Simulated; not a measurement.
The numbers below are computed, except where a source is named.
All-electron atom: Db in [Rn] 5f14 6d3 7s2. Level of theory: scalar-relativistic Kohn-Sham, PBE, spin-unpolarised, spherical densities, finite nucleus; Fermi nuclear charge, rms radius 5.96 fm (estimated from 0.836 A^(1/3) + 0.57 fm); hard spherical wall at 20 bohr (a radial shooting solver on a logarithmic mesh with Libxc functionals).

Normalised radial functions P(r) = r R(r), r in bohr:

```
   r/bohr * 5f (the largest magnitude, 1.11, reaches the edge; | marks zero)
 0.003015                             *
 0.004219                             *
 0.005856                             *
 0.008195                             *
  0.01147                             *
  0.01605                             *
  0.02228                             *
  0.03117                             *
  0.04362                             |*
  0.06104                             |  *
  0.08541                             |     *
   0.1186                             |          *
   0.1659                             |              *
   0.2322                             |            *
   0.3249                             | *
    0.451              *              |
   0.6311  *                          |
   0.8831   *                         |
    1.236            *                |
    1.729                     *       |
    2.401                          *  |
    3.359                            *|
    4.701                             *
    6.578                             *
    9.132                             *
    12.78                             *
    17.88                             *
```

5f: eigenvalue -23.494 eV, 1 radial node at r = 0.338 bohr, <r> = 0.899 bohr, 90 % of the charge inside 1.40 bohr.

Cost: the calculation behind this took 0.26 s of wall time on one thread of Arm Neoverse N1. The host was shared, so the time is rough.
